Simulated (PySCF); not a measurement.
# Does the structure fit the spectrum?

A compound C$_{10}$H$_{12}$O gives the data below (simulated from a calculation) and was assigned the structure `O[C@@H]1CCc2ccccc2C1`.

¹³C{¹H} NMR (computed): δ 142.2 (C, 2C), 135.3 (CH, 2C), 123.1 (CH, 2C), 69.4 (CH), 66.4 (CH), 24.3 (CH3, 2C).

¹H NMR (600 MHz, computed): δ 7.83 (d, 2H), 7.60 (m, 2H), 5.99 (s, 1H), 2.94 (sept, 1H), 0.94 (d, 6H).

[PySCF 2.14: GFN2-xTB geometry; PBE0/pcSseg-1 with gauge-including orbitals; one averaged value for each set of equivalent atoms; gas phase; no relativistic terms; one computed conformer]

References, each an isolated molecule treated in the same way: ¹H and ¹³C against TMS.

(1) Compare with the shifts computed for the proposed structure, pairing carbons in order of shift.

(2) Which isomer fits?

Results:

(1) Atoms are numbered as in `[OH:1][C@@H:2]1[CH2:3][CH2:4][c:5]2[cH:6][cH:7][cH:8][cH:9][c:10]2[CH2:11]1`. Hydrogens are named by the atom that carries them.

| atom | computed for proposal | given list | difference |
| --- | --- | --- | --- |
| C5 | 139.3 | 142.2 | -2.9 |
| C10 | 138.0 | 142.2 | -4.2 |
| C9 | 137.0 | 135.3 | +1.7 |
| C6 | 135.2 | 135.3 | -0.1 |
| C8 | 132.4 | 123.1 | +9.3 |
| C7 | 131.9 | 123.1 | +8.8 |
| C2 | 68.3 | 69.4 | -1.1 |
| C11 | 41.3 | 66.4 | -25.1 |
| C3 | 32.3 | 24.3 | +8.0 |
| C4 | 26.1 | 24.3 | +1.8 |

The rms difference is 9.4 ppm and the largest -25.1 ppm at C11 (sp3 CH2 on an aromatic ring). The proposal also would give 10 carbon signals, not 6. The carbon types in order of shift don't match either: C, C, CH, CH, CH, CH, CH, CH2, CH2, CH2 for the proposal against C, C, CH, CH, CH, CH, CH, CH, CH3, CH3 in the data. The proposal doesn't fit.

(2) `c1ccc2c(c1)C2OC(C)C`.

Carbon types of the structure: 2 × C, 6 × CH, 2 × CH3, which accounts for all hydrogens. δC 142.2: substituted aromatic carbon. δC 135.3, 123.1: aromatic CH. δC 69.4: sp3 CH bonded to O; the inductive effect lowers its shielding. δC 66.4: three-membered-ring carbon; deshielded by the electronegative neighbour.

Other isomers checked: COc1c(C)ccc2c1CC2 (rms 13.5 ppm).

The data come from this structure; uniqueness wasn't tested.

Shifts are as computed. Against solution values, carbons near 30 ppm lie about +3 ppm off and those near 130 ppm about +5 ppm. Of 1211 compounds with measured shifts, 218 miss one by over three times the rms of a fit or turn the order of signals round; such compounds aren't used in these exercises. No couplings were computed; multiplicities are counted from neighbouring protons, with m where these are inequivalent, close in shift, in a saturated or five-membered ring or joined by F or P, and br s for small geminal =CH2 splittings.

Timing: 3 timed runs behind this (PBE0/pcSseg-1 NMR shielding; inputs of 23 atoms) took 57 s to 2.4 min of wall time each, on one thread of Arm Neoverse V1 (where recorded). Some hosts were shared, so the times are rough.
